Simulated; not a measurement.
Compare A (`C[CH2][AlH][OH]`) with its isomer B (`[CH3][Al]([CH3])[OH]`).

Calculated with an electronic-structure code (gas phase, PBE0-D4/def2-TZVP geometries, no zero-point term in ΔE). CCSD(T)/CBS adds triple-zeta CCSD(T) − MP2 to the extrapolated MP2 energy (def2 sets, frozen cores). DFT in def2-TZVPP. B3LYP here is the variant with VWN-RPA as its local correlation; programs differ in this. One conformer a species, not always the lowest.

(1) Which isomer does CCSD(T)/CBS put lower? Give the gap. (An estimate is asked.)

(2) Give E(B) − E(A) in kcal/mol with PBE-D4, LDA (SPW92), PBE0-D4, B2PLYP, MP2/def2-TZVPP, B3LYP, ωB97M-V. (Estimate.)

(3) Does the order hold for the free energy at 298.15 K (harmonic terms from PBE0-D4)? (Best estimate.)

Largest T1 diagnostic: 0.011.

Results:

(1) Computed: B, by 15.3 kcal/mol.

(2) Computed: PBE-D4 -15.3, LDA (SPW92) -14.9, PBE0-D4 -15.1, B2PLYP -15.5, MP2/def2-TZVPP -15.5, B3LYP -15.5, ωB97M-V -15.5. None reverses the order clearly.

(3) The calculation gave: Yes: G(B) − G(A) = -17.1 kcal/mol, for one conformer each. Modes under 60 cm⁻¹, often nearly free rotors, make the harmonic entropy too high.

In def2-TZVPP, CCSD(T) changes the Hartree–Fock value by −1.4 kcal/mol (the triples alone add −0.2 kcal/mol) and MP2 changes it by −1.9 kcal/mol. Leaving LDA and LC-ωPBE aside and taking each functional with its dispersion term where it has one, the values, not all of them listed here, spread over 2.2 kcal/mol, from r2SCAN-D4 to B97M-V.

Wall times of runs on species here (11 atoms): PBE-D4/def2-TZVPP single point (2 runs), 2 to 5.5 s each; r2SCAN-D4/def2-TZVPP single point (2 runs), 3.2 to 11 s each; PBE0-D4/def2-TZVP relaxation (2 runs), 15 s to 1.9 min each; PBE0-D4/def2-TZVP vibrational analysis (2 runs), 1.8 to 4.7 min each. They ran on 2 threads (processor not recorded). The program was a development build.
